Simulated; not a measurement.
`BCBN` + `FBS` → `NBBF` + `BCS`  (redistribution)

Computed with an electronic-structure code on PBE0-D4/def2-TZVP structures; ΔE is electronic, products minus reactants. CBS: MP2 limit from def2 TZ/QZ plus the TZ coupled-cluster correction, frozen cores. This one scheme is used for every species. DFT in def2-TZVPP. HSE06 is defined as in plane-wave codes. Each species was taken in one conformer, which may not be the lowest.

```csv
level,ΔE (kJ/mol)
HSE06-D4,189.6
r2SCAN0,196.3
```

**Question.** What does CCSD(T)/CBS give? (Best estimate.)

**Answer.** Computed: +185.2 kJ/mol. The listed levels differ from it by 4.4, 11.1 kJ/mol.

Largest T1 diagnostic among the species: 0.015.

From BLYP to BHLYP (50 % exact exchange), in def2-TZVPP and without D4, ΔE moves by +3.3 kJ/mol. At CCSD(T), def2-SVP lies +17.7 kJ/mol from the extrapolated value and def2-TZVPP +2.4 kJ/mol. In def2-TZVPP, CCSD(T) changes the Hartree–Fock value by +8.2 kJ/mol (the triples alone add +2.2 kJ/mol) and MP2 changes it by +17.0 kJ/mol.

CCSD(T)/CBS has its own doubt, a few kJ/mol and more with outer-core shells, so smaller differences from it don't rank the levels.

Wall-clock times of runs on species here (5 to 11 atoms): CCSD(T)/def2-SVP single point (4 runs), 0.35 to 3.8 s each; PBE0-D4/def2-TZVP vibrational analysis (4 runs), 15 s to 2.4 min each. They ran on 2 threads of Arm Neoverse V1 or Intel Xeon Platinum 8488C (where recorded). Some hosts were shared, so the times are rough. The program was a development build.
